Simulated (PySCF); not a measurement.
Several molecules and their computed UV-vis stick spectra, shuffled. Theory: PySCF 2.14.0, density-fitted response routines, TDDFT PBE0/def2-SVPD, vertical, gas phase, core orbitals frozen in the response. Geometries: GFN2-xTB; one conformer of each isolated species. Triplets are in the Tamm–Dancoff approximation. Ions are computed without counter-ions or solvent.

A. `CC[C@H](F)C[NH3+]`
B. `CCN[C@@H](C)CF`
C. `Cc1[pH]cc(F)c1[SiH3]`

Lowest singlet levels (six at most, fewer where fewer were computed) with oscillator strengths:

1. 157 nm (f 0.009); 157 nm (f 0.009); 152 nm (f 0.005); 135 nm (f 0.008); 134 nm (f 0.007); 134 nm (f 0.033); T1 7.81 eV
2. 275 nm (f 0.047); 243 nm (f 0.098); 216 nm (f 0.002); 209 nm (f 0.007); 203 nm (f 0.018); 190 nm (f 0.050); T1 2.93 eV
3. 205 nm (f 0.007); 188 nm (f 0.009); 181 nm (f 0.002); 175 nm (f 0.025); 173 nm (f 0.016); 157 nm (f 0.049); T1 5.85 eV

Problem. Which spectrum belongs to which structure?

Solution. 1 = A, 2 = C, 3 = B.
- A: S1 at 7.88 eV, HOMO→LUMO (75%), HOMO-1→LUMO (23%); Löwdin shares by element: HOMO carbon 47% or more, hydrogen 25% or more (atoms not listed hold the other 28%); LUMO hydrogen 48% or more, nitrogen 20% (atoms not listed hold the other 31%); HOMO -13.58 and LUMO -4.82 eV.
- B: S1 at 6.05 eV, HOMO→LUMO (95%); Löwdin shares by element: HOMO nitrogen 57%, carbon 24% or more (atoms not listed hold the other 19%); LUMO carbon 36% or more, hydrogen 10% or more (atoms not listed hold the other 54%); HOMO -6.61 and LUMO 0.67 eV.
- C: S1 at 4.51 eV, HOMO→LUMO (96%); Löwdin shares by element: HOMO carbon 75% or more (atoms not listed hold the other 25%); LUMO carbon 51% or more, phosphorus 13% (atoms not listed hold the other 36%); HOMO -6.73 and LUMO -1.38 eV.

Without π bonds the low states may be Rydberg-like; a valence basis with one diffuse set may place them up to an eV too high.

Time and hardware: 3 timed runs behind this (TDDFT PBE0/def2-SVPD; inputs of 16 to 19 atoms) took 40 to 77 s of wall time each, on one thread of Arm Neoverse V1 (where recorded). Some hosts were shared with other jobs, which can slow a run.
